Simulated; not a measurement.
Reaction (ligand exchange at a B–O bond): `COB(N)OC` + HBr → `COB(N)Br` + CH₃OH

Program: an electronic-structure code. Geometries: PBE0-D4/def2-TZVP. ΔE: electronic, gas phase. CCSD(T)/CBS is the MP2 limit (def2-TZVPP, def2-QZVPP) plus CCSD(T) − MP2 in def2-TZVPP, frozen cores. This one scheme is used for every species. For Br outer-core shells are correlated without core-valence functions, which leaves a few kJ/mol of doubt a bond. Scalar relativity is left out up to krypton. Each species was taken in one conformer, which may not be the lowest.

`COB(N)OC`:

Cartesian coordinates in Å:
```
C 1.599 1.052 0.689
O 0.539 0.135 0.626
B -0.251 0.049 -0.494
N -0.065 0.853 -1.639
O -1.273 -0.861 -0.506
C -1.499 -1.686 0.613
H 2.083 0.946 1.660
H 1.245 2.085 0.592
H 2.346 0.860 -0.091
H -0.665 0.760 -2.438
H 0.651 1.547 -1.733
H -0.632 -2.317 0.829
H -1.724 -1.098 1.507
H -2.353 -2.325 0.385
```

HBr:

Cartesian coordinates in Å:
```
Br -0.460 0.429 0.330
H 0.460 -0.429 -0.330
```

`COB(N)Br`:

```xyz
10

C    -0.507   -0.107    1.628
O     0.418    0.048    0.573
B     0.089    0.029   -0.737
N     1.071    0.189   -1.715
Br   -1.760   -0.221   -1.322
H    -1.269    0.676    1.603
H    -1.002   -1.080    1.578
H     0.052   -0.035    2.561
H     2.038    0.321   -1.472
H     0.869    0.181   -2.697
```

CH₃OH:

Cartesian coordinates in Å:
```
C 0.108 0.225 -0.254
O 0.236 -0.755 0.750
H 1.110 0.425 -0.636
H -0.304 1.166 0.130
H -0.514 -0.114 -1.092
H -0.635 -0.946 1.102
```

| species | CCSD(T)/CBS(def2) energy (Eh) |
| --- | --- |
| `COB(N)OC` | -310.89044 |
| HBr | -2573.91920 |
| `COB(N)Br` | -2769.18103 |
| CH₃OH | -115.61712 |

Question: Work out ΔE.

Answer: ΔE = (-2769.18103) + (-115.61712) − (-310.89044) − (-2573.91920) = 0.01149 Eh = +30.2 kJ/mol.

Largest T1 diagnostic among the species: 0.011.

In def2-TZVPP, CCSD(T) changes the Hartree–Fock value by −7.1 kJ/mol (the triples alone add −1.8 kJ/mol) and MP2 changes it by −14.3 kJ/mol.

Wall-clock times of runs on species here (2 to 14 atoms): PBE0-D4/def2-TZVPP single point (4 runs), 0.5 to 4.9 s each on 2 to 8 threads; MP2/def2-QZVPP single point (2 runs), 3.5 to 20 s each on 2 to 8 threads, plus one NVIDIA H100 GPU for one of the runs; PBE0-D4/def2-TZVP relaxation (4 runs), 2.5 to 76 s each on 2 to 8 threads, plus one NVIDIA H100 GPU for one of the runs; CCSD(T)/def2-QZVPP single point (2 runs), 6.5 to 87 s each on 2 threads. They ran on AMD EPYC 7R13 or Arm Neoverse V1 (where recorded). Some hosts and some GPUs were shared with other jobs. The program was a development build.
